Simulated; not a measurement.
Results of a calculation; reference values are marked as such.
Isoelectronic series with 92 electrons, all held in the configuration [Rn] 5f6, which need not be the ground one along the series. Level of theory: Dirac Kohn-Sham, LDA (Slater exchange, Perdew-Wang correlation), spin-unpolarised, spherical densities, finite nucleus; open shells fill j = l - 1/2 first; Fermi nuclear charge, rms radius of each element as measured or else 0.836 A^(1/3) + 0.57 fm (a radial shooting solver on a logarithmic mesh with Libxc functionals). Total energies (hartree) and orbital eigenvalues (eV) (* marks an orbital that is empty in some or all of the ions):

\begin{tabular}{lrrrrrrrr}
ion & E (hartree) & 6d5/2* & 6d3/2* & 5f7/2* & 6p3/2 & 5f5/2 & 6p1/2 & 6s1/2 \\ \hline
Lr11+ & -37672.8766 & -143.1459 & -147.3637 & -204.9004 & -190.0840 & -208.6500 & -220.3409 & -251.4063 \\
Sg14+ & -40662.8354 & -204.3843 & -210.3134 & -293.7945 & -260.3847 & -298.7905 & -301.1553 & -336.6887 \\
Mt17+ & -43828.7758 & -273.5347 & -281.4878 & -393.7506 & -338.8448 & -400.2006 & -392.4783 & -432.5406 \\
Cn20+ & -47185.0028 & -350.3453 & -360.6680 & -504.3646 & -425.2810 & -512.4967 & -494.5595 & -539.1700 \\
Mc23+ & -50748.8495 & -434.6415 & -447.7134 & -625.3489 & -519.5781 & -635.4125 & -607.8202 & -656.9361 \\
Og26+ & -54539.8840 & -526.2959 & -542.5334 & -756.4865 & -621.6638 & -768.7524 & -732.8470 & -786.3065 \\
\end{tabular}

5f7/2 drops below 6p1/2 between Sg14+ and Mt17+. 5f5/2 drops below 6p1/2 between Sg14+ and Mt17+.

Run times: 6 timed runs behind this took 0.25 to 5.4 s of wall time each (median 0.25 s), on one thread of Arm Neoverse N1. The hosts were shared, so the times are rough.
